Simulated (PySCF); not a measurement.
# Spin-rotation constants: `C[S](C)->[Cu][C](F)(F)F`, C3H6CuF3S

Geometry:
```
atom   x (Å)   y (Å)   z (Å)
 Cu1   0.775   0.399  -0.952
  S2   0.640   0.322   1.332
  C3   0.248  -1.437   1.610
  C4  -1.015   1.032   1.615
  H5  -0.550  -1.755   0.947
  H6  -0.040  -1.563   2.650
  H7   1.151  -2.005   1.407
  H8  -1.741   0.570   0.953
  H9  -1.285   0.872   2.655
 H10  -0.949   2.096   1.412
 C11   0.715   0.377  -2.956
 F12  -0.421  -0.212  -3.498
 F13   1.735  -0.306  -3.592
 F14   0.736   1.609  -3.583
```

Computed with GIAO KT3/def2-SVP (def2-TZVP on Cu) magnetisability, rotational g tensor and spin-rotation constants, non-relativistic, gas phase (PySCF 2.14.0). Geometry: GFN2-xTB.

Task: Give the nuclear spin-rotation constants along the inertial axes (H = +C I·J) beside the isotropic shieldings.

Result: Rotational constants 2.7902, 0.5674, 0.5455 GHz. A star marks the isotopologue with that one atom substituted, in its own axes.
```csv
atom,isotope,Caa (kHz),Cbb (kHz),Ccc (kHz),mean (kHz),σ (ppm)
Cu1,63Cu,0.900,1.489,1.494,1.294,1232.3
H5,1H,-0.237,-0.060,-0.001,-0.099,29.3
H6,1H,0.065,-0.062,-0.062,-0.020,29.7
H7,1H,-0.301,-0.005,-0.045,-0.117,29.6
H8,1H,-0.238,-0.060,-0.001,-0.100,29.3
H9,1H,0.065,-0.062,-0.062,-0.019,29.7
H10,1H,-0.300,-0.005,-0.045,-0.117,29.6
F12,19F,4.989,0.942,0.672,2.201,200.9
F13,19F,4.014,0.833,0.909,1.919,207.2
F14,19F,4.025,0.832,0.909,1.922,207.1
S2,33S*,0.666,0.078,0.117,0.287,627.3
C3,13C*,0.426,0.072,0.075,0.191,169.2
C11,13C*,0.840,0.199,0.189,0.409,41.7
```
For the geometry as given, no vibrational averaging.

The PySCF run behind this (14 atoms in its input) took 61 s of wall time on one thread of Arm Neoverse V1, with a peak memory of 1 GiB. The host was shared, so the time is rough.
